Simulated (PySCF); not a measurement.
Ligands exchanged one at a time, In Cl-N(CH3)2. All species are isolated molecules in the gas phase. One relaxed conformer stands for each flexible species; it need not be the lowest. Strings in code marks are SMILES.

Computed with TPSSh-D3(BJ)/def2-TZVP // PBE0-D3(BJ)/def2-SVP (PySCF 2.14.0). Delta-SCF ions had no search for a lower state. Excitations are Tamm–Dancoff values on a coarser integration grid. The basis has no diffuse functions, so Rydberg states are missing or too high.

```
species                                                        S1 excitation (TDA) (eV)  HOMO–LUMO gap (eV)  vertical ionisation energy (Delta-SCF) (eV)
-------------------------------------------------------------  ------------------------  ------------------  -------------------------------------------
0 of 3 Cl replaced by N(CH3)2 (`[Cl][In]([Cl])[Cl]`)                                  ?                5.18                                        11.08
1 of 3 Cl replaced by N(CH3)2                                                         ?                3.42                                         8.27
2 of 3 Cl replaced by N(CH3)2                                                      3.14                   ?                                         7.29
3 of 3 Cl replaced by N(CH3)2 (`C[N](C)[In]([N](C)C)[N](C)C`)                      3.42                3.86                                         6.83
```

Problem. What belongs in the gaps?

Solution. 
- 0 of 3 Cl replaced by N(CH3)2 (`[Cl][In]([Cl])[Cl]`), S1 excitation (TDA) (eV): 4.69
- 1 of 3 Cl replaced by N(CH3)2, S1 excitation (TDA) (eV): 2.98
- 2 of 3 Cl replaced by N(CH3)2, HOMO–LUMO gap (eV): 3.62
